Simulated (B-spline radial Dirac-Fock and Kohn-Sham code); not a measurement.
# Binding energies of Mt⁷⁺ at several levels of theory

System: meitnerium as Mt⁷⁺, [Rn] 5f14 6d2 (predicted ground configuration).

The density-functional columns are spherical, spin-unpolarised Dirac-Kohn-Sham results without Breit or QED terms: −ε is minus the orbital energy of the initial state and ΔSCF the difference of two total energies. The reference in the last column comes from Dirac-Fock energy differences between relaxed states, corrected for Breit and QED terms. All numbers are from a radial B-spline solver, in eV; a selection of levels is shown. The Kohn-Sham columns are given as differences from the reference. For the 1s level of heavy atoms much of the gap between ΔSCF and the reference is the Breit and QED part, -1365.4 eV here; for other levels the error of the functional can be larger.

```
level  PBE −ε − DF  PBE ΔSCF − DF  LDA −ε − DF  LDA ΔSCF − DF  Dirac-Fock
   1s       +464.7        +1525.9       +339.2        +1395.0    177409.0
   2s       -150.3          +60.2       -173.7          +37.2     35878.6
2p1/2        -37.4         +249.2        -50.7         +236.0     34812.1
2p3/2       -158.8          +31.7       -161.9          +28.8     25637.4
   3s       -134.4          -69.9       -140.6          -76.0      9692.7
3p1/2       -100.6          -29.3       -103.8          -32.3      9194.5
3p3/2       -114.4          -58.5       -115.0          -58.9      6975.2
3d3/2        -88.1          -19.9        -87.8          -19.6      6218.2
3d5/2        -93.9          -30.2        -93.6          -29.8      5829.3
   4s        -85.7          -56.8        -88.2          -59.2      2831.9
4p1/2        -72.4          -43.0        -73.5          -44.0      2593.2
4p3/2        -71.7          -46.6        -72.4          -47.1      1963.6
4d3/2        -55.6          -29.6        -55.5          -29.5      1595.1
4d5/2        -55.3          -30.4        -55.2          -30.2      1490.3
4f5/2        -33.3           -6.3        -32.7           -5.6      1005.1
4f7/2        -34.0           -7.4        -33.4           -6.8       975.4
   5s        -40.2          -24.3        -39.9          -24.0       794.9
5p1/2        -33.7          -18.0        -33.0          -17.3       689.3
5p3/2        -36.3          -22.1        -36.5          -22.3       516.2
5d3/2        -25.8          -12.2        -25.7          -12.1       361.2
5d5/2        -25.7          -12.4        -25.8          -12.5       335.8
5f5/2        -10.4           +1.6        -10.2           +1.8       152.6
5f7/2        -10.6           +1.2        -10.4           +1.5       147.7
   6s        -15.2           -5.0        -14.7           -4.5       215.5
6p1/2        -10.2           -0.4         -9.6           +0.1       176.1
6p3/2         -8.4           +0.1         -8.0           +0.6       138.5
   6d         -6.0           +1.2         -5.5           +1.7       91.97
```

Values without a named source are computed, but for edge energies of neutral atoms, which are taken from tables.

Run time: one of the runs behind this took 20 s of wall time on one thread of Intel Xeon Platinum 8375C (Ice Lake). The host was shared, so the time is rough.
